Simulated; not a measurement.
The numbers below are computed, except where a source is named.
Problem. Dipole-allowed excitations along the series with 102 electrons in [Rn] 5f14 7s2. Code: a radial shooting solver on a logarithmic mesh with Libxc functionals. Model: scalar-relativistic Kohn-Sham, LB94 model potential, spin-polarised, spherical densities, finite nucleus; Fermi nuclear charge, rms radius of each element as measured or else 0.836 A^(1/3) + 0.57 fm. Time-dependent linear response with the Hartree and adiabatic LDA kernel, continuum included through the Sternheimer equations, no spin-orbit coupling, so fine structure and intercombination lines are absent. Lines are the poles of the dipole polarisability below minus the highest occupied eigenvalue, found on a grid refined at the orbital gaps; the lowest seven at most are given, and weak or close lines can be missed. The first line takes the name of the lowest orbital gap if no other gap lies below it; otherwise a line is named after a gap within 0.6 % of it, if that gap stands alone.

species  -e(HOMO) (eV)  lowest orbital gap (eV)  first line (eV)     f  static alpha (bohr^3)
No               7.777              7s-7p 4.270    4.645 (7s-7p)  1.69                  72.83
Rf2+            25.735              7s-7p 8.425    9.269 (7s-7p)  2.23                  23.86

Estimate the first line of Lr+, its oscillator strength and the static polarisability.

Solution. 7.023 eV (7s-7p), f = 2.07, alpha = 37.84 bohr^3.

Run times: 3 timed runs behind this took 19 to 29 s of wall time each, on one thread (processor not recorded).
